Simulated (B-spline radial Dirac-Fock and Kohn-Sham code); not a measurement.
**Radiative decay of the L2 hole in Th**

System: the Th atom, 1s2 2s2 2p6 3s2 3p6 3d10 4s2 4p6 4d10 4f14 5s2 5p6 5d10 5f2 6s2 6p6 6d2 (an excited configuration).

Input of the calculation (task.json; shells as n, l, electrons):

```json
{"items": [{
  "Z": 90,
  "q": 0,
  "cfg": [[1, 0, 2], [2, 0, 2], [2, 1, 6], [3, 0, 2], [3, 1, 6], [3, 2, 10], [4, 0, 2], [4, 1, 6], [4, 2, 10], [4, 3, 14], [5, 0, 2], [5, 1, 6], [5, 2, 10], [5, 3, 2], [6, 0, 2], [6, 1, 6], [6, 2, 2]],
  "A": 232,
  "rrms": 5.7848,
  "do": ["binding", "quiet", "decay"],
  "holes": ["K", "L1", "L2", "L3", "M1", "M2", "M3", "M4", "M5", "N1", "N2", "N3", "N4", "N5", "N6", "N7"]
}]}
```

Command: `python xray_run.py task.json out`

Method: independent-particle rates on relativistic LDA orbitals of the hole state (multipoles up to L = 3, Coulomb Auger matrix elements, transition energies from Dirac-Fock). Computed with a radial B-spline solver.

| line | multipole | energy (eV) | rate (s⁻¹) | share (%) |
| --- | --- | --- | --- | --- |
| Lη (L2-M1) | E1 | 14502.1 | 1.20e+14 | 2.08 |
| L2-M3 | E2 | 15639.9 | 5.92e+12 | 0.103 |
| Lβ1 (L2-M4) | E1 | 16200.4 | 4.42e+15 | 76.8 |
| Lγ5 (L2-N1) | E1 | 18357.3 | 3.25e+13 | 0.564 |
| L2-N3 | E2 | 18719.7 | 1.76e+12 | 0.0305 |
| Lγ1 (L2-N4) | E1 | 18974.5 | 9.75e+14 | 16.9 |
| L2-N6 | E2 | 19348.5 | 5.75e+12 | 0.0998 |
| L2-O1 | E1 | 19394.9 | 8.23e+12 | 0.143 |
| Lγ6 (L2-O4) | E1 | 19597.3 | 1.82e+14 | 3.16 |
| L2-P1 | E1 | 19644.5 | 1.64e+12 | 0.0284 |
| L2-P4 | E1 | 19687.6 | 2.60e+12 | 0.0452 |

The listed lines hold 100.0 % of the radiative rate. The radiative width is 3.79 eV in the length form and 3.88 eV in the velocity form; the two differ because the transition energies are not eigenvalue differences of the potential that gave the orbitals.
